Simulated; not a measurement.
Cost and result up the ladder for trans-MnCl2(en)2 (C₄H₁₆Cl₂MnN₄) (27 atoms). Charge 0, multiplicity 6. Geometry: PBE-D4/def2-SVP.

Cartesian coordinates in Å:
```
C 2.2833 -0.0851 -2.0681
C 1.5087 -1.3859 -2.3003
C -1.8949 0.0034 2.4282
C -1.8995 1.4559 1.9424
Cl -1.7645 0.3501 -1.6548
Cl 1.7690 -0.3314 1.6517
Mn 0.0019 0.0095 -0.0017
N 1.3854 0.9666 -1.5767
N 0.8868 -1.8427 -1.0526
N -1.6582 -0.9123 1.3066
N -0.6136 1.7938 1.3213
H 0.6701 1.2278 -2.2744
H 1.9102 1.8054 -1.3020
H 2.8161 0.1864 -3.0096
H 3.0516 -0.2524 -1.2823
H 0.6873 -1.1975 -3.0253
H 2.1975 -2.1348 -2.7572
H 1.5860 -2.0973 -0.3366
H 0.2652 -2.6431 -1.2171
H -2.4223 -0.8875 0.6125
H -1.5305 -1.8771 1.6336
H -2.8478 -0.1939 2.9733
H -1.0596 -0.1385 3.1479
H -2.6817 1.5779 1.1621
H -2.1698 2.1180 2.7983
H 0.1673 1.7622 1.9964
H -0.6439 2.7225 0.8844
```

The program on 2 threads of AMD EPYC 7R13 on a shared host and a share (18 GiB) of an NVIDIA H100 80GB HBM3. Times are rough, and most runs start from the orbitals of an earlier one. PBE0-D4/def2-TZVP serves as the yardstick here, not as an exact answer. Differences are given only for rows in sets of like size (and for xTB, whose basis is part of the method), since another set adds its own error. Binding counts from free atoms at the same level (C triplet, Cl doublet, Mn sextet, N quartet, H doublet; other spins of the atoms weren't run), without zero-point energy or a counterpoise term.

Correlated methods freeze 23 core orbitals; core or outer-core shells of Mn are correlated, in sets that lack core-valence functions. Single mean-field runs in def2-TZVP are fitted with def2-universal-jkfit. No other spin state of charge 0 was run.

Correlated methods converge slowly with the basis.

```tsv
level	functions	wall time
MP2/def2-TZVP	463	6.5 s
PBE0-D4/def2-SVP	259	7 s
PBE0-D4/def2-TZVP	463	8 s
BLYP-D4/def2-TZVP	463	8 s
PBE-D4/def2-SVP	259	8 s
r2SCAN-D4/def2-TZVP	463	9.5 s
PBE-D4/def2-TZVP (with forces)	463	11 s
```

Problem. Estimate what each level gives for the binding energy per atom (eV).

Solution. 
```csv
level,binding energy per atom (eV),difference from PBE0-D4/def2-TZVP (eV)
MP2/def2-TZVP,3.65,-0.13
PBE0-D4/def2-SVP,3.84,–
PBE0-D4/def2-TZVP,3.79,0.00
BLYP-D4/def2-TZVP,3.78,-0.01
PBE-D4/def2-SVP,3.91,–
r2SCAN-D4/def2-TZVP,3.77,-0.02
PBE-D4/def2-TZVP (with forces),3.86,0.07
```
